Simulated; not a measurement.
Q: Neutral radon, [Rn]. All-electron calculation, non-relativistic Kohn-Sham, PBE, spin-polarised, spherical densities, point nucleus. Program: a radial shooting solver on a logarithmic mesh with Libxc functionals. Every spin shell is full or empty, so the densities are truly spherical. Functionals are evaluated on that one density, not self-consistently. Rank these exchange functionals by their error against the exact value of the orbitals, and give that value: LDA, PBEsol, PW91, OPTX, AM05, B86b, G96, EV93, SCAN, r2SCAN, MVS.

A: Exact: -387.363 hartree. From best to worst, with 100 (|E| - |E exact|)/|E exact| (equal figures are ties): PW91 0.00, SCAN +0.02, MVS +0.04, B86b -0.05, r2SCAN -0.22, G96 +0.43, EV93 -0.58, PBEsol -1.79, OPTX +1.93, AM05 -3.54, LDA -3.72.

Run time: the calculation behind this took 0.42 s (wall time) on one thread (processor not recorded).
